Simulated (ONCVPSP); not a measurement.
**Cutoff test, radon, ONCV**

- Element: Rn
- Generator: ONCVPSP 4.0.1
- Type: optimised norm-conserving Vanderbilt (ONCV)
- Functional: LDA (Perdew-Zunger)
- Relativity: scalar-relativistic
- Frozen core: [Xe] 4f14 5d10
- Valence charge: 8
- Reference configuration: 6s2 6p4 (charge +2)
- Partial waves: 6s: rc 1.45 bohr, ncon 4, nbas 7, qcut 3.7 1/bohr, 2 projectors, debl 1 Ha; 6p: rc 2.00 bohr, ncon 3, nbas 6, qcut 3.5 1/bohr, 1 projector; d scattering state at 0.39 Ha: rc 2.10 bohr, ncon 4, nbas 9, qcut 5.4 1/bohr, 2 projectors, debl 1.7 Ha
- Local potential: polynomial inside 1.45 bohr (lpopt 5, dvloc0 3 Ha)
- Core correction: none

In the s channel the program set the typed energies aside and used -1.502, 0.250 Ha. In the d channel the program set the typed energies aside and used 0.050, 1.750 Ha.

**Question.** For each optimised wave give the share of its norm inside rc, the residual kinetic energy above qcut (Ha) and the cutoffs (Ha) for errors of 10, 1, 0.1 and 0.01 mHa per electron.

**Answer.**

```
         wave  norm inside rc  residual KE  10 mHa  1 mHa  0.1 mHa     0.01 mHa
           6s           0.262      1.7e-02    21.1   55.0     76.0  not reached
s projector 2           0.041      8.3e-03     6.6    9.6     40.5         83.5
           6p           0.403      4.6e-03     4.8   14.8     28.9         57.4
d projector 1           0.083      1.9e-04     2.5   11.2     26.4         68.6
d projector 2           0.113      7.0e-03    13.7   43.2     86.5        108.4
```

The occupied waves need 55 Ha and 76 Ha for 1 and 0.1 mHa. Note: ghosts flagged at negative energy: s at -1327.7 eV, s at -48.8 eV, d at -38.8 eV; GHOST(+) flags only above 600 eV. A true bound ghost makes a file unfit for plane-wave use.

The ONCVPSP run behind this took 2.6 s (wall time) on one thread (processor not recorded).
